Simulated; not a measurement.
Species: AsSi16H36 nanodot (central Si replaced) (charge 0, multiplicity 2).

Method: PBE-D3(BJ)/def2-SVP. No frequencies were computed at this level.

Input:
```yaml
crystal:
  periodic: [false, false, false]
  atoms:
    - { symbol: As, position_ang: [0.158624, 0.045888, 0.056882] }
    - { symbol: Si, position_ang: [-2.129262, -1.758511, 1.610732] }
    - { symbol: Si, position_ang: [-1.162934, 1.320405, -1.462022] }
    - { symbol: Si, position_ang: [1.610441, -1.227595, -1.347602] }
    - { symbol: Si, position_ang: [1.570372, 1.641529, 1.1482] }
    - { symbol: Si, position_ang: [-4.236308, -2.241405, 0.746522] }
    - { symbol: Si, position_ang: [-2.104873, -0.177875, -2.99852] }
    - { symbol: Si, position_ang: [-2.057912, -0.356824, 3.467884] }
    - { symbol: Si, position_ang: [-2.946604, 2.11312, -0.15289] }
    - { symbol: Si, position_ang: [0.310501, -3.10813, -1.893012] }
    - { symbol: Si, position_ang: [-0.694825, -3.563976, 1.927978] }
    - { symbol: Si, position_ang: [-0.123668, 3.103261, -2.572702] }
    - { symbol: Si, position_ang: [0.239722, 3.422491, 1.903746] }
    - { symbol: Si, position_ang: [3.438203, -1.950731, -0.066579] }
    - { symbol: Si, position_ang: [2.429432, -0.203724, -3.291084] }
    - { symbol: Si, position_ang: [2.274623, 0.364184, 2.9945] }
    - { symbol: Si, position_ang: [3.381547, 2.548922, -0.034972] }
    - { symbol: H, position_ang: [-4.119355, -3.167243, -0.387089] }
    - { symbol: H, position_ang: [-4.867114, -1.020418, 0.227095] }
    - { symbol: H, position_ang: [-5.241809, -2.852816, 1.627606] }
    - { symbol: H, position_ang: [-1.10163, -0.830978, -3.847716] }
    - { symbol: H, position_ang: [-3.024604, 0.507931, -3.911806] }
    - { symbol: H, position_ang: [-2.869832, -1.236171, -2.334737] }
    - { symbol: H, position_ang: [-0.975838, 0.632433, 3.27518] }
    - { symbol: H, position_ang: [-3.297614, 0.393862, 3.69514] }
    - { symbol: H, position_ang: [-1.778769, -1.007802, 4.753776] }
    - { symbol: H, position_ang: [-2.90411, 3.563198, 0.061197] }
    - { symbol: H, position_ang: [-4.250196, 1.842517, -0.769801] }
    - { symbol: H, position_ang: [-2.968038, 1.4695, 1.167367] }
    - { symbol: H, position_ang: [0.869569, -4.363751, -1.38441] }
    - { symbol: H, position_ang: [0.174317, -3.299832, -3.34126] }
    - { symbol: H, position_ang: [-1.046471, -2.987131, -1.339044] }
    - { symbol: H, position_ang: [-0.577938, -4.058998, 3.306851] }
    - { symbol: H, position_ang: [0.666107, -3.159095, 1.519416] }
    - { symbol: H, position_ang: [-1.039428, -4.745699, 1.133502] }
    - { symbol: H, position_ang: [0.202115, 4.203048, -1.659964] }
    - { symbol: H, position_ang: [1.127896, 2.725204, -3.230506] }
    - { symbol: H, position_ang: [-0.996954, 3.657288, -3.609982] }
    - { symbol: H, position_ang: [0.924747, 4.18834, 2.950403] }
    - { symbol: H, position_ang: [-0.041881, 4.375953, 0.824381] }
    - { symbol: H, position_ang: [-1.058557, 3.029057, 2.450247] }
    - { symbol: H, position_ang: [4.392341, -0.870591, 0.208219] }
    - { symbol: H, position_ang: [4.194826, -2.99033, -0.772677] }
    - { symbol: H, position_ang: [3.071376, -2.511751, 1.233715] }
    - { symbol: H, position_ang: [3.172264, 1.026156, -3.007931] }
    - { symbol: H, position_ang: [3.345356, -1.092561, -4.009577] }
    - { symbol: H, position_ang: [1.358886, 0.151877, -4.227697] }
    - { symbol: H, position_ang: [1.999909, 0.991635, 4.291571] }
    - { symbol: H, position_ang: [3.714716, 0.084792, 2.992765] }
    - { symbol: H, position_ang: [1.577058, -0.931868, 2.999008] }
    - { symbol: H, position_ang: [4.137538, 3.489687, 0.79544] }
    - { symbol: H, position_ang: [4.333098, 1.53529, -0.498033] }
    - { symbol: H, position_ang: [2.941928, 3.28827, -1.219991] }
basis:
  gaussian: { orbitals: def2-svp }
hamiltonian:
  xc: pbe
  dispersion: d3bj
relax:
  max_steps: 150
  f_tol: 0.02
scf:
  lower_state_search: light
magnetization:
  spin_polarized: true
  initial_magnetization: 1
```

Output:

```
[...]
these checks for a lower state are left out or cut short: starts, cluster_reference, orbital_swaps, neighbouring_geometries, increment
5587 factors; their error is unknown
mean field -187346.00423252 eV, -6884.8386678625 hartree, gradient 2.3e-5 eV, S^2 0.753391; 0 other end points of the search recorded, 0 dependent functions left out
reference -187346.00431833 eV, -6884.8386710158 hartree; 147, 146 occupied and 353, 354 virtual orbitals, 5587 factors
relax step  14: F+E_penalty+E_count = -187348.89809322 eV  Δ(F+E_penalty+E_count) = -3.023e-3 eV  max|allowed force component| = 1.174e-1 eV/Å  Δτ_max = 0.0951 Å  (35 SCF iters, accepted)
these checks for a lower state are left out or cut short: starts, cluster_reference, orbital_swaps, neighbouring_geometries, increment
5587 factors; their error is unknown
mean field -187346.00621681 eV, -6884.8387407837 hartree, gradient 2.1e-5 eV, S^2 0.753401; 0 other end points of the search recorded, 0 dependent functions left out
reference -187346.00630265 eV, -6884.8387439384 hartree; 147, 146 occupied and 353, 354 virtual orbitals, 5587 factors
relax step  15: F+E_penalty+E_count = -187348.90007860 eV  Δ(F+E_penalty+E_count) = -1.985e-3 eV  max|allowed force component| = 1.332e-1 eV/Å  Δτ_max = 0.0765 Å  (36 SCF iters, accepted)
these checks for a lower state are left out or cut short: starts, cluster_reference, orbital_swaps, neighbouring_geometries, increment
5587 factors; their error is unknown
mean field -187346.00995820 eV, -6884.8388782773 hartree, gradient 2.1e-5 eV, S^2 0.753395; 0 other end points of the search recorded, 0 dependent functions left out
reference -187346.01004414 eV, -6884.8388814356 hartree; 147, 146 occupied and 353, 354 virtual orbitals, 5587 factors
relax step  16: F+E_penalty+E_count = -187348.90314310 eV  Δ(F+E_penalty+E_count) = -3.065e-3 eV  max|allowed force component| = 1.403e-1 eV/Å  Δτ_max = 0.0831 Å  (35 SCF iters, accepted)
these checks for a lower state are left out or cut short: starts, cluster_reference, orbital_swaps, neighbouring_geometries, increment
5587 factors; their error is unknown
mean field evaluation 128: about -187346.5478 eV, gradient 1.6e0 eV
mean field -187346.01240396 eV, -6884.8389681573 hartree, gradient 1.9e-5 eV, S^2 0.753381; 0 other end points of the search recorded, 0 dependent functions left out
reference -187346.01248999 eV, -6884.8389713189 hartree; 147, 146 occupied and 353, 354 virtual orbitals, 5587 factors
relax step  17: F+E_penalty+E_count = -187348.90645754 eV  Δ(F+E_penalty+E_count) = -3.314e-3 eV  max|allowed force component| = 1.247e-1 eV/Å  Δτ_max = 0.0766 Å  (35 SCF iters, accepted)
these checks for a lower state are left out or cut short: starts, cluster_reference, orbital_swaps, neighbouring_geometries, increment
5587 factors; their error is unknown
mean field -187346.01678920 eV, -6884.8391293119 hartree, gradient 1.7e-5 eV, S^2 0.753392; 0 other end points of the search recorded, 0 dependent functions left out
reference -187346.01687532 eV, -6884.8391324768 hartree; 147, 146 occupied and 353, 354 virtual orbitals, 5587 factors
relax step  18: F+E_penalty+E_count = -187348.90895976 eV  Δ(F+E_penalty+E_count) = -2.502e-3 eV  max|allowed force component| = 1.295e-1 eV/Å  Δτ_max = 0.1060 Å  (35 SCF iters, accepted)
these checks for a lower state are left out or cut short: starts, cluster_reference, orbital_swaps, neighbouring_geometries, increment
5587 factors; their error is unknown
mean field -187346.01837363 eV, -6884.8391875388 hartree, gradient 1.2e-5 eV, S^2 0.753400; 0 other end points of the search recorded, 0 dependent functions left out
reference -187346.01845976 eV, -6884.8391907040 hartree; 147, 146 occupied and 353, 354 virtual orbitals, 5587 factors
relax step  19: F+E_penalty+E_count = -187348.91164171 eV  Δ(F+E_penalty+E_count) = -2.682e-3 eV  max|allowed force component| = 1.019e-1 eV/Å  Δτ_max = 0.0490 Å  (36 SCF iters, accepted)
these checks for a lower state are left out or cut short: starts, cluster_reference, orbital_swaps, neighbouring_geometries, increment
5587 factors; their error is unknown
mean field -187346.02056769 eV, -6884.8392681691 hartree, gradient 2.2e-5 eV, S^2 0.753413; 0 other end points of the search recorded, 0 dependent functions left out
reference -187346.02065377 eV, -6884.8392713323 hartree; 147, 146 occupied and 353, 354 virtual orbitals, 5587 factors
relax step  20: F+E_penalty+E_count = -187348.91410528 eV  Δ(F+E_penalty+E_count) = -2.464e-3 eV  max|allowed force component| = 4.850e-2 eV/Å  Δτ_max = 0.0370 Å  (35 SCF iters, accepted)
these checks for a lower state are left out or cut short: starts, cluster_reference, orbital_swaps, neighbouring_geometries, increment
5587 factors; their error is unknown
mean field evaluation 160: about -187346.0232 eV, gradient 5.1e-4 eV
mean field -187346.02316288 eV, -6884.8393635405 hartree, gradient 2.6e-5 eV, S^2 0.753440; 0 other end points of the search recorded, 0 dependent functions left out
reference -187346.02324892 eV, -6884.8393667025 hartree; 147, 146 occupied and 353, 354 virtual orbitals, 5587 factors
relax step  21: F+E_penalty+E_count = -187348.91621643 eV  Δ(F+E_penalty+E_count) = -2.111e-3 eV  max|allowed force component| = 2.455e-2 eV/Å  Δτ_max = 0.0487 Å  (35 SCF iters, accepted)
these checks for a lower state are left out or cut short: starts, cluster_reference, orbital_swaps, neighbouring_geometries, increment
5587 factors; their error is unknown
mean field -187346.02451396 eV, -6884.8394131918 hartree, gradient 1.5e-5 eV, S^2 0.753465; 0 other end points of the search recorded, 0 dependent functions left out
reference -187346.02460003 eV, -6884.8394163547 hartree; 147, 146 occupied and 353, 354 virtual orbitals, 5587 factors
relax step  22: F+E_penalty+E_count = -187348.91749613 eV  Δ(F+E_penalty+E_count) = -1.280e-3 eV  max|allowed force component| = 5.331e-2 eV/Å  Δτ_max = 0.0702 Å  (35 SCF iters, accepted)
these checks for a lower state are left out or cut short: starts, cluster_reference, orbital_swaps, neighbouring_geometries, increment
5587 factors; their error is unknown
mean field -187346.02598633 eV, -6884.8394673004 hartree, gradient 2.5e-5 eV, S^2 0.753455; 0 other end points of the search recorded, 0 dependent functions left out
reference -187346.02607241 eV, -6884.8394704638 hartree; 147, 146 occupied and 353, 354 virtual orbitals, 5587 factors
relax step  23: F+E_penalty+E_count = -187348.91826137 eV  Δ(F+E_penalty+E_count) = -7.652e-4 eV  max|allowed force component| = 4.089e-2 eV/Å  Δτ_max = 0.0182 Å  (31 SCF iters, accepted)
these checks for a lower state are left out or cut short: starts, cluster_reference, orbital_swaps, neighbouring_geometries, increment
5587 factors; their error is unknown
mean field -187346.02680951 eV, -6884.8394975514 hartree, gradient 1.1e-5 eV, S^2 0.753444; 0 other end points of the search recorded, 0 dependent functions left out
reference -187346.02689557 eV, -6884.8395007144 hartree; 147, 146 occupied and 353, 354 virtual orbitals, 5587 factors
relax step  24: F+E_penalty+E_count = -187348.91893948 eV  Δ(F+E_penalty+E_count) = -6.781e-4 eV  max|allowed force component| = 1.430e-2 eV/Å  Δτ_max = 0.0226 Å  (32 SCF iters, accepted)
these checks for a lower state are left out or cut short: starts, cluster_reference, orbital_swaps, neighbouring_geometries, increment
5587 factors; their error is unknown
mean field -187346.02677716 eV, -6884.8394963628 hartree, gradient 1.5e-5 eV, S^2 0.753447; 0 other end points of the search recorded, 0 dependent functions left out
reference -187346.02686323 eV, -6884.8394995256 hartree; 147, 146 occupied and 353, 354 virtual orbitals, 5587 factors
relax step  25: F+E_penalty+E_count = -187348.91915270 eV  Δ(F+E_penalty+E_count) = -2.132e-4 eV  max|allowed force component| = 7.827e-3 eV/Å  Δτ_max = 0.0230 Å  (31 SCF iters, accepted)
5587 factors; their error is unknown
mean field evaluation 192: about -187343.8238 eV, gradient 1.9e1 eV
mean field -187346.02677716 eV, -6884.8394963628 hartree, gradient 1.5e-5 eV, S^2 0.753447; 2 other end points of the search recorded, 0 dependent functions left out
reference -187346.02686323 eV, -6884.8394995256 hartree; 147, 146 occupied and 353, 354 virtual orbitals, 5587 factors
Total energy: -187348.91923876 eV, -6884.9457923660 hartree
Atom 0 at     0.025458     0.025327     0.258453 Å, force    -0.001510     0.001512    -0.003059 eV/Å
Atom 1 at    -1.740193    -1.524175     1.328166 Å, force    -0.003821    -0.004994    -0.002116 eV/Å
Atom 2 at    -1.342940     1.160080    -1.343623 Å, force    -0.001758     0.000788    -0.002356 eV/Å
Atom 3 at     1.389419    -1.338786    -1.166528 Å, force     0.004135     0.002188     0.001435 eV/Å
Atom 4 at     1.689211     1.768188     1.043529 Å, force    -0.001103     0.007080     0.006697 eV/Å
Atom 5 at    -3.885305    -2.020609     0.489634 Å, force     0.002261     0.000538     0.002564 eV/Å
Atom 6 at    -2.188803    -0.288648    -2.993259 Å, force     0.000459    -0.001394     0.000006 eV/Å
Atom 7 at    -1.934712    -0.409137     3.395175 Å, force    -0.004041     0.004715    -0.000699 eV/Å
Atom 8 at    -3.167379     2.153202    -0.213169 Å, force    -0.000084    -0.001539     0.000562 eV/Å
Atom 9 at     0.216524    -3.267195    -1.874121 Å, force    -0.003360    -0.001308    -0.005132 eV/Å
Atom 10 at    -0.684892    -3.544041     1.916355 Å, force     0.004938     0.005191     0.001886 eV/Å
Atom 11 at    -0.233508     2.964981    -2.372158 Å, force     0.000585    -0.002532     0.005490 eV/Å
Atom 12 at     0.264009     3.391395     1.978915 Å, force    -0.000612     0.000109     0.001117 eV/Å
Atom 13 at     3.333641    -2.009078    -0.014984 Å, force    -0.006486     0.000603     0.001886 eV/Å
Atom 14 at     2.219740    -0.270376    -3.093045 Å, force    -0.000238    -0.001202    -0.001693 eV/Å
Atom 15 at     2.584890     0.575566     2.876340 Å, force    -0.001780    -0.002163    -0.002320 eV/Å
Atom 16 at     3.462039     2.756649    -0.153227 Å, force     0.001003    -0.001886     0.002392 eV/Å
Atom 17 at    -3.794873    -3.065509    -0.590509 Å, force     0.001609     0.001441     0.001286 eV/Å
Atom 18 at    -4.544182    -0.792598    -0.081362 Å, force    -0.001890    -0.000583    -0.000764 eV/Å
Atom 19 at    -4.773088    -2.548677     1.591607 Å, force     0.000704     0.000056    -0.000311 eV/Å
Atom 20 at    -1.091908    -1.086247    -3.644952 Å, force    -0.002287     0.002292     0.001745 eV/Å
Atom 21 at    -2.850081     0.564329    -4.045602 Å, force     0.001006     0.000134     0.001851 eV/Å
Atom 22 at    -3.207076    -1.235839    -2.425522 Å, force    -0.000574    -0.001348    -0.001429 eV/Å
Atom 23 at    -0.553292    -0.065515     3.895656 Å, force    -0.003127    -0.001073    -0.002047 eV/Å
Atom 24 at    -2.729403     0.865970     3.301534 Å, force     0.003331    -0.005799     0.000715 eV/Å
Atom 25 at    -2.597536    -1.311780     4.403953 Å, force    -0.000601    -0.000393     0.001945 eV/Å
Atom 26 at    -2.854168     3.600601     0.059838 Å, force     0.001239    -0.000581    -0.000374 eV/Å
Atom 27 at    -4.377798     2.083556    -1.107215 Å, force    -0.002383     0.001325     0.001473 eV/Å
Atom 28 at    -3.470385     1.464432     1.086379 Å, force     0.001616     0.000936    -0.002215 eV/Å
Atom 29 at     0.755267    -4.481205    -1.165792 Å, force     0.000849     0.002192    -0.000403 eV/Å
Atom 30 at     0.430862    -3.442577    -3.355659 Å, force    -0.001264    -0.000448     0.004658 eV/Å
Atom 31 at    -1.259716    -3.159783    -1.605274 Å, force     0.006301     0.000734    -0.000966 eV/Å
Atom 32 at    -1.115591    -3.975313     3.295765 Å, force    -0.000076    -0.000523    -0.002055 eV/Å
Atom 33 at     0.811152    -3.363580     1.933097 Å, force    -0.002227    -0.001060     0.001147 eV/Å
Atom 34 at    -1.025712    -4.644098     0.946921 Å, force     0.000569     0.000145    -0.000566 eV/Å
Atom 35 at     0.144989     3.993486    -1.344045 Å, force     0.000420     0.000376    -0.000882 eV/Å
Atom 36 at     0.986626     2.562805    -3.148124 Å, force     0.001077     0.000212    -0.000475 eV/Å
Atom 37 at    -1.227244     3.581839    -3.324761 Å, force    -0.001333     0.000028    -0.000420 eV/Å
Atom 38 at     0.852106     3.950894     3.248877 Å, force    -0.001166    -0.002485    -0.006719 eV/Å
Atom 39 at    -0.008536     4.531295     1.034667 Å, force    -0.000729    -0.001737     0.001870 eV/Å
Atom 40 at    -1.051699     2.735288     2.320823 Å, force     0.007827     0.003197    -0.000819 eV/Å
Atom 41 at     4.102014    -0.811888     0.476687 Å, force     0.001355     0.000594     0.000253 eV/Å
Atom 42 at     4.187865    -2.745356    -1.015207 Å, force     0.003014    -0.002156    -0.002079 eV/Å
Atom 43 at     3.032279    -2.924983     1.136321 Å, force     0.001782    -0.000001     0.001411 eV/Å
Atom 44 at     3.042532     0.940019    -2.751066 Å, force    -0.001852    -0.001903     0.000760 eV/Å
Atom 45 at     3.110789    -1.285720    -3.764125 Å, force    -0.000273     0.000492     0.000716 eV/Å
Atom 46 at     1.130570     0.114349    -4.053758 Å, force    -0.001226     0.001694    -0.003627 eV/Å
Atom 47 at     2.078336     1.133345     4.181132 Å, force    -0.000100    -0.000335    -0.001958 eV/Å
Atom 48 at     4.090148     0.643122     2.879321 Å, force    -0.000741    -0.001072     0.002135 eV/Å
Atom 49 at     2.171181    -0.873760     2.799278 Å, force     0.000441     0.002517     0.000929 eV/Å
Atom 50 at     4.169632     3.777165     0.706418 Å, force     0.000928     0.000201     0.000367 eV/Å
Atom 51 at     4.460702     1.700977    -0.544972 Å, force     0.000393    -0.002373     0.000253 eV/Å
Atom 52 at     2.969027     3.447647    -1.395063 Å, force    -0.001199    -0.000401    -0.002066 eV/Å
Dipole moment:     0.012722    -0.005288    -0.260614 e Å
```

Cost: about 40 core-minutes (a rough figure).
